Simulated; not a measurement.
Values are calculated unless marked as measured or tabulated.
All-electron atom: Fr XII in [Xe] 4f14 5d8 (the NIST ground configuration). Level of theory: scalar-relativistic Kohn-Sham, PBE, spin-unpolarised, spherical densities, point nucleus (a radial shooting solver on a logarithmic mesh with Libxc functionals).

Unscreened Slater integrals over Kohn-Sham orbitals (hartree).

integral,value
"F0(5d,5d)",0.93037
"F2(5d,5d)",0.49827
"F4(5d,5d)",0.34060
"F0(5d,5p)",0.99623
"F2(5d,5p)",0.52435
"G1(5d,5p)",0.65213
"G3(5d,5p)",0.41253
"F0(5d,5s)",1.0365
"G2(5d,5s)",0.45868
"F0(5d,4f)",1.1729
"F2(5d,4f)",0.31936
"F4(5d,4f)",0.15590
"G1(5d,4f)",0.094415
"G3(5d,4f)",0.097487
"G5(5d,4f)",0.080850
"F0(5p,5p)",1.0837
"F2(5p,5p)",0.58775
"F0(5p,5s)",1.1402
"G1(5p,5s)",0.76268
"F0(5p,4f)",1.3313
"F2(5p,4f)",0.41889
"G2(5p,4f)",0.13705
"G4(5p,4f)",0.12340
"F0(5s,5s)",1.2109
"F0(5s,4f)",1.4581
"G3(5s,4f)",0.17665
"F0(4f,4f)",2.2993
"F2(4f,4f)",1.1742
"F4(4f,4f)",0.75534
"F6(4f,4f)",0.54909

Derived for the open shells (J is the average intra-shell exchange parameter used in DFT+U). 5d: Racah B = F2/49 - 5 F4/441 = 0.006307 hartree, C = 35 F4/441 = 0.02703 hartree, C/B = 4.29, F4/F2 = 0.684, J = (F2 + F4)/14 = 0.05992 hartree.

The run behind this took 0.17 s (wall time) on one thread (processor not recorded).
